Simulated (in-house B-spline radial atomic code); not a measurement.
## Neutral uranium: [Rn] 5f3 6d1 7s1 11p1 (an excited or competing configuration)

Level of theory: Dirac-Hartree-Fock, average of configuration, Fermi nucleus of rms radius 5.8571 fm; calculated with a radial B-spline atomic code at the basis-set limit.

Effective charges: Z_r = [3n² - l(l+1)]/(2<r>) from the radius, Z_e = n√(-2ε) from the energy, and Slater's rules. Values are occupation-weighted means over j. An effective charge above Z reflects the relativistic contraction of the inner shells.

```json
{"shell": "1s", "electrons": "2", "ε (eV)": "-116450", "<r> (bohr)": "0.01366", "Z_r": "109.82", "Z_e": "92.51", "Slater": "91.70"}
{"shell": "2s", "electrons": "2", "ε (eV)": "-21941", "<r> (bohr)": "0.05653", "Z_r": "106.14", "Z_e": "80.32", "Slater": "87.85"}
{"shell": "2p", "electrons": "6", "ε (eV)": "-18577", "<r> (bohr)": "0.05263", "Z_r": "95.01", "Z_e": "73.90", "Slater": "87.85"}
{"shell": "3s", "electrons": "2", "ε (eV)": "-5627.2", "<r> (bohr)": "0.147", "Z_r": "91.81", "Z_e": "61.01", "Slater": "80.75"}
{"shell": "3p", "electrons": "6", "ε (eV)": "-4665.2", "<r> (bohr)": "0.1505", "Z_r": "83.08", "Z_e": "55.55", "Slater": "80.75"}
{"shell": "3d", "electrons": "10", "ε (eV)": "-3680.4", "<r> (bohr)": "0.1385", "Z_r": "75.84", "Z_e": "49.34", "Slater": "70.85"}
{"shell": "4s", "electrons": "2", "ε (eV)": "-1483.4", "<r> (bohr)": "0.3198", "Z_r": "75.04", "Z_e": "41.77", "Slater": "64.25"}
{"shell": "4p", "electrons": "6", "ε (eV)": "-1159.7", "<r> (bohr)": "0.3418", "Z_r": "67.30", "Z_e": "36.93", "Slater": "64.25"}
{"shell": "4d", "electrons": "10", "ε (eV)": "-788.17", "<r> (bohr)": "0.357", "Z_r": "58.82", "Z_e": "30.44", "Slater": "52.85"}
{"shell": "4f", "electrons": "14", "ε (eV)": "-412.57", "<r> (bohr)": "0.3544", "Z_r": "50.79", "Z_e": "22.03", "Slater": "41.45"}
{"shell": "5s", "electrons": "2", "ε (eV)": "-347.97", "<r> (bohr)": "0.672", "Z_r": "55.80", "Z_e": "25.29", "Slater": "34.35"}
{"shell": "5p", "electrons": "6", "ε (eV)": "-243.91", "<r> (bohr)": "0.7496", "Z_r": "48.69", "Z_e": "21.17", "Slater": "34.35"}
{"shell": "5d", "electrons": "10", "ε (eV)": "-118.59", "<r> (bohr)": "0.8867", "Z_r": "38.91", "Z_e": "14.76", "Slater": "20.85"}
{"shell": "6s", "electrons": "2", "ε (eV)": "-63.36", "<r> (bohr)": "1.499", "Z_r": "36.02", "Z_e": "12.95", "Slater": "11.70"}
{"shell": "6p", "electrons": "6", "ε (eV)": "-35.274", "<r> (bohr)": "1.813", "Z_r": "29.24", "Z_e": "9.66", "Slater": "11.70"}
{"shell": "5f", "electrons": "3", "ε (eV)": "-14.271", "<r> (bohr)": "1.439", "Z_r": "21.90", "Z_e": "5.12", "Slater": "13.30"}
{"shell": "7s", "electrons": "1", "ε (eV)": "-10.447", "<r> (bohr)": "3.965", "Z_r": "18.54", "Z_e": "6.13", "Slater": "3.35"}
{"shell": "6d", "electrons": "1", "ε (eV)": "-10.204", "<r> (bohr)": "2.985", "Z_r": "17.09", "Z_e": "5.20", "Slater": "3.00"}
{"shell": "11p", "electrons": "1", "ε (eV)": "-0.34776", "<r> (bohr)": "57.94", "Z_r": "3.12", "Z_e": "1.76", "Slater": "1.00"}
```

The least bound orbital is 11p3/2 at -0.3436 eV, and it is also the most diffuse (<r> = 58.63 bohr).

Spin-orbit splittings of the orbital energies (j = l + 1/2 above j = l - 1/2 when positive): 2p 3831 eV, 3p 891.9 eV, 3d 179.6 eV, 4p 235.5 eV, 4d 43.62 eV, 4f 11.22 eV, 5p 55.38 eV, 5d 8.426 eV, 6p 9.767 eV, 5f 0.7474 eV, 6d 0.3249 eV, 11p 0.01243 eV.

For the 1s electron the small component carries 12.7 % of the norm, the zero-frequency Breit interaction raises the level by 510.8 eV, self-energy by 350 eV, and vacuum polarisation lowers it by 87.19 eV.

The density falls to 0.001 bohr⁻³ at 4.861 bohr; Σ<r²> = 3829.5 bohr² gives, by the non-relativistic formula and without the paramagnetism of open shells, a Langevin diamagnetic susceptibility of -3033×10⁻⁶ cm³/mol.

Timing: the run behind this took 8.5 s on one thread (processor not recorded).
